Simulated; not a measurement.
Results of a calculation; reference values are marked as such.
All-electron atom: Cl4+ in [He] 2s2 2p5.5 3s2 3p1 4s0.5 (fractional occupations, a model configuration). Code: a radial shooting solver on a logarithmic mesh with Libxc functionals. Model: non-relativistic Kohn-Sham, TPSS, spin-polarised, spherical densities, point nucleus; open shells are filled with parallel spins first; meta-GGA in the generalised Kohn-Sham scheme.

Normalised radial functions P(r) = r R(r), r in bohr:

```
   r/bohr * 3p up (the largest magnitude, 0.914, reaches the edge; | marks zero)
 0.002958                             *
 0.004343                             *
 0.006377                             *
 0.009362                             *
  0.01363                             *
  0.02002                             |*
  0.02939                             |*
  0.04315                             | *
  0.06335                             |   *
    0.093                             |      *
   0.1365                             |          *
   0.1989                             |             *
    0.292                             |            *
   0.4286                             |     *
   0.6293                    *        |
   0.9239      *                      |
    1.356  *                          |
    1.991             *               |
      2.9                        *    |
    4.258                            *|
    6.252                             *
    9.179                             *
```

3p up: eigenvalue -65.917 eV, 1 radial node at r = 0.509 bohr, <r> = 1.38 bohr, 90 % of the charge inside 2.06 bohr.

Cost: the run behind this needed 0.18 s on one thread (processor not recorded).
